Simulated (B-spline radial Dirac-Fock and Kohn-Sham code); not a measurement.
**Auger decay of the 3d3/2 hole in Rf⁵⁺**

System: Rf⁵⁺ in the configuration [Rn] 5f13 (tabulated as the ground configuration, which this calculation does not bear out).

Input file task.json (cfg lists n, l and occupation; rrms is the nuclear radius in fm):

```json
{"items": [{
  "Z": 104,
  "q": 5,
  "cfg": [[1, 0, 2], [2, 0, 2], [2, 1, 6], [3, 0, 2], [3, 1, 6], [3, 2, 10], [4, 0, 2], [4, 1, 6], [4, 2, 10], [4, 3, 14], [5, 0, 2], [5, 1, 6], [5, 2, 10], [5, 3, 13], [6, 0, 2], [6, 1, 6]],
  "A": 267,
  "rrms": 5.9532,
  "do": ["binding", "quiet", "decay"],
  "holes": ["K", "L1", "L2", "L3", "M1", "M2", "M3", "M4", "M5", "N1", "N2", "N3", "N4", "N5", "N6", "N7"]
}]}
```

Run with: `python xray_run.py task.json out`

These are calculated numbers from an atomic code on a B-spline grid; the model is one-electron (LDA, Dirac) transition rates at Dirac-Fock energies. Kinetic energies are configuration averages from the vacuum level; the two-hole energies are estimated from single-hole states.

```csv
transition,kinetic energy (eV),width (meV),share (%)
M4-M5O4,25.14,217,4.3
M4-M5O6,204.8,263,5.3
M4-N3N4,2394.0,205,4.1
M4-N4N4,2730.4,196,3.9
M4-N4N5,2812.2,375,7.5
M4-N4N6,–,246,4.9
M4-N4N7,–,285,5.7
M4-N5N6,–,304,6.1
M4-N6N6,–,302,6.0
M4-N6N7,–,855,17.1
```

A dash stands for an energy that rests on an unreliable hole state.

The listed channels hold 65 % of the non-radiative rate. Summed by principal shells, of 5.00 eV in all: MNN 67.1 %, MNO 19.6 %, MMO 10.8 %, MOO 1.4 %, MNP 0.7 %, MMP 0.2 %.
